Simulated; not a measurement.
A set of 12 reactions (substitution), with CCSD(T)/CBS values in kJ/mol:

| reaction | ΔE |
| --- | --- |
| `[SiH3]SC[SiH2]Cl` + HCl → `ClC[SiH2]Cl` + `[SiH3]S` | 14.6 |
| `C[O][AlH][NH2]` + `B[NH][GeH3]` → `B[N](C)[GeH3]` + `[NH2][AlH][OH]` | -32.9 |
| `CO[CH2][GaH2]` + H₂Se → `COC[SeH]` + `[GaH3]` | 11.7 |
| `CB/C=C/[SiH3]` + H–F → `F/C=C/[SiH3]` + `BC` | 92.1 |
| `C[CH2][Al]([CH3])[OH]` + `[OH][MgH]` → `C[O][MgH]` + `[CH3][Al]([CH3])[OH]` | 41.5 |
| `F/C(Br)=C/Br` + H–F → `F/C=C(\F)Br` + HBr | 41.9 |
| `C[CH](F)[GaH][NH2]` + `[SiH3]S` → `CC(F)S[SiH3]` + `[NH2][GaH2]` | 15.5 |
| `[TeH]CI` + H–F → `FC[TeH]` + HI | 55.1 |
| `N[SiH](F)[CH2][AlH2]` + `BN[SiH3]` → `BN([SiH3])[CH2][AlH2]` + `N[SiH2]F` | 107.7 |
| `C[SiH2]C(=N)N` + H₂Te → `N=C(N)[TeH]` + `C[SiH3]` | 10.7 |
| `CC(=S)O[SiH2]O` + `[NH2][AlH2]` → `CC(=S)[NH][AlH2]` + `O[SiH2]O` | -46.6 |
| `CC(Cl)BS` + HBr → `CC(Br)BS` + HCl | -16.9 |

Gas-phase electronic energies from the program, PBE0-D4/def2-TZVP geometries. CCSD(T)/CBS is the MP2 limit (def2-TZVPP, def2-QZVPP) plus CCSD(T) − MP2 in def2-TZVPP, frozen cores. This one scheme is used for every species. Double bonds are as drawn, so ΔE can hold a change between cis and trans. DFT in def2-TZVPP. B3LYP here is the variant with VWN-RPA as its local correlation; programs differ in this. def2 core potentials past Kr. For Br, Ga, Ge, I, Mg, Se, Te outer-core shells are correlated without core-valence functions, which leaves a few kJ/mol of doubt a bond. Scalar relativity is left out up to krypton. One conformer a species, not always the lowest. Close contacts that the SMILES don't draw, and that count in the energies: Al···F 2.03 Å in `N[SiH](F)[CH2][AlH2]`; H···Al 1.95 Å in `BN([SiH3])[CH2][AlH2]`.

(1) Give the mean, mean absolute and largest difference (level minus CCSD(T)/CBS, kJ/mol) for: PBE-D4, r2SCAN-D4, PBE0-D4, B3LYP-D4, ωB97M-V, PBE0, HF/def2-TZVPP, MP2/def2-TZVPP, SCS-MP2/def2-TZVPP, CCSD/def2-TZVPP, CCSD(T)/def2-TZVPP, HF/def2-QZVPP, MP2/def2-QZVPP, SCS-MP2/def2-QZVPP. (Estimate.)

The largest T1 diagnostic in the set is 0.017, for `CC(=S)[NH][AlH2]` (customary mark 0.02).

CCSD(T)/CBS is a level of theory with its own doubt, and the functionals carry their triple-zeta basis error, so these figures describe this set and don't rank the functionals.

Results:

(1) Computed: 
```json
{"level": "PBE-D4", "mean": "-5.7", "mean absolute": "6.9", "largest": "-19.1"}
{"level": "r2SCAN-D4", "mean": "-5.6", "mean absolute": "8.4", "largest": "-23.8"}
{"level": "PBE0-D4", "mean": "-3.9", "mean absolute": "5.5", "largest": "-16.7"}
{"level": "B3LYP-D4", "mean": "-4.8", "mean absolute": "7.2", "largest": "-21.0"}
{"level": "ωB97M-V", "mean": "-3.2", "mean absolute": "7.8", "largest": "-21.1"}
{"level": "PBE0", "mean": "-5.4", "mean absolute": "7.7", "largest": "-21.8"}
{"level": "HF/def2-TZVPP", "mean": "-7.7", "mean absolute": "15.0", "largest": "-35.9"}
{"level": "MP2/def2-TZVPP", "mean": "0.7", "mean absolute": "4.3", "largest": "12.1"}
{"level": "SCS-MP2/def2-TZVPP", "mean": "-1.9", "mean absolute": "2.6", "largest": "-6.2"}
{"level": "CCSD/def2-TZVPP", "mean": "-2.3", "mean absolute": "4.3", "largest": "-14.5"}
{"level": "CCSD(T)/def2-TZVPP", "mean": "-2.2", "mean absolute": "3.0", "largest": "-10.4"}
{"level": "HF/def2-QZVPP", "mean": "-7.8", "mean absolute": "15.2", "largest": "-35.2"}
{"level": "MP2/def2-QZVPP", "mean": "1.9", "mean absolute": "5.6", "largest": "14.6"}
{"level": "SCS-MP2/def2-QZVPP", "mean": "-0.7", "mean absolute": "2.1", "largest": "-4.2"}
```

Wall-clock times of runs on species here (2 to 14 atoms): PBE-D4/def2-TZVPP single point (43 runs), 0.2 to 7 s each on 2 to 4 threads, plus one NVIDIA H100 GPU for one of the runs; r2SCAN-D4/def2-TZVPP single point (43 runs), 0.5 to 11 s each on 2 to 4 threads, plus one NVIDIA H100 GPU for one of the runs; B97M-V/def2-TZVPP single point (29 runs), 0.45 to 21 s each on 2 to 4 threads; wB97M-V/def2-TZVPP single point (43 runs), 0.55 to 25 s each on 2 to 4 threads, plus one NVIDIA H100 GPU for one of the runs; MP2/def2-QZVPP single point (29 runs), 3.5 to 55 s each on 2 to 4 threads, plus one NVIDIA H100 GPU for 2 of the runs; PBE0-D4/def2-TZVP vibrational analysis (28 runs), 1.2 s to 4.7 min each on 2 to 4 threads, plus one NVIDIA H100 GPU for one of the runs. They ran on various AMD EPYC, Arm Neoverse and Intel Xeon processors (where recorded). Some hosts and some GPUs were shared, and the program was a development build.
